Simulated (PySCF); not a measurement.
This PySCF input asks for the NMR shieldings of `InChI=1S/BGeH5O2S/c3-1(4)2-5/h3-5H,2H2`; the geometry comes from GFN2-xTB.

```python
import basis_set_exchange as bse
import numpy as np
from pyscf import gto, dft
from pyscf.prop import nmr

atoms = """
O    -0.858479   -1.003669    1.208211
B    -0.833498   -0.198815    0.133733
O    -1.757134   -0.141741   -0.834290
Ge    0.778774    1.021580   -0.070271
S     2.495196   -0.062924   -0.979630
H    -1.599216   -1.601596    1.338610
H    -2.523834   -0.719639   -0.801635
H     1.330733    1.650954    1.195310
H     0.621853    2.194029   -1.002885
H     2.354489   -1.133526   -0.209679
"""
names = dict.fromkeys(["O", "B", "Ge", "S", "H"], "pcSseg-1")
basis = {el: gto.basis.parse(bse.get_basis(n, elements=[el], fmt="nwchem")) for el, n in names.items()}
mol = gto.M(atom=atoms, basis=basis, charge=0, verbose=0)
mf = dft.RKS(mol, xc="PBE0")
mf.grids.level = 2
mf.grids.alignment = dft.numint.BLKSIZE   # the property module wants whole blocks of grid points
mf.conv_tol = 1e-9
mf.kernel()

calc = nmr.RKS(mf)   # GIAO
C = mf.mo_coeff
Co = C[:, mf.mo_occ > 0]
resp = mf.gen_response(singlet=True, hermi=2)
def vind(x):   # induced exchange potential for any number of trial vectors
    d = np.einsum("pi,xij,qj->xpq", C, 2 * x.reshape(-1, C.shape[1], Co.shape[1]), Co, optimize=True)
    return np.einsum("xpq,pi,qj->xij", resp(d - d.transpose(0, 2, 1)), C, Co, optimize=True).ravel()
mo1, _ = nmr.rhf.solve_mo1(calc, with_cphf=vind)
sigma = calc.kernel(mo1)
for i, s in enumerate(sigma):   # ppm
    print("%2d %-2s %9.2f" % (i, mol.atom_pure_symbol(i), np.trace(s) / 3))
```

**Question.** What are the results?

**Answer.** 
```
 0 O     199.65
 1 B      73.29
 2 O     197.05
 3 Ge   1533.64
 4 S     814.26
 5 H      27.57
 6 H      27.50
 7 H      27.11
 8 H      27.61
 9 H      32.37
```

These numbers come from an equivalent density-fitted implementation of the same equations, which agrees with the script to about 0.01 ppm for H and up to a few tenths of a ppm for heavy atoms, so last digits may differ.

Relativistic effects, spin–orbit coupling among them, are left out; they matter for Ge and for the light atoms bonded to it.

Size and cost of the density-fitted run: 141 basis functions, 42 s wall time on 1 thread of an Intel Xeon Platinum 8259CL, shared host; peak memory 0.66 GiB.
